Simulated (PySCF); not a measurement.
PySCF was given this input:
```python
from pyscf import gto, scf, dft, tdscf

mol = gto.Mole()
mol.atom = '''
    Cl    0.000000    0.000000    0.000000
'''
mol.basis = '6-31+g*'
mol.charge = -1
mol.spin = 0
mol.verbose = 4
mol.build()

mf = dft.RKS(mol)
mf.xc = 'lc_wpbe'
mf.kernel()
td = mf.TDA()
td.nstates = 10
td.kernel()
td.analyze()
```

Question: What does this run give for the excitation energies found, lowest excitation energy found, HOMO-LUMO gap, total energy?

Answer: 
```yaml
excitation_energies_found: 6.27, 6.27, 6.27, 7.26, 7.26, 7.26, 7.26, 7.26, 7.29, 7.29 eV
lowest_excitation_energy_found: 6.27 eV
HOMO-LUMO gap: 11.71 eV
total_energy: -460.1262 Eh
```

The HOMO lies at only -0.137 Eh and the LUMO is unbound, so all these excitations lie above the threshold for detaching the electron. They are continuum states confined by the small basis, not bound states of Cl⁻, and they and the gap would shift with more diffuse functions.
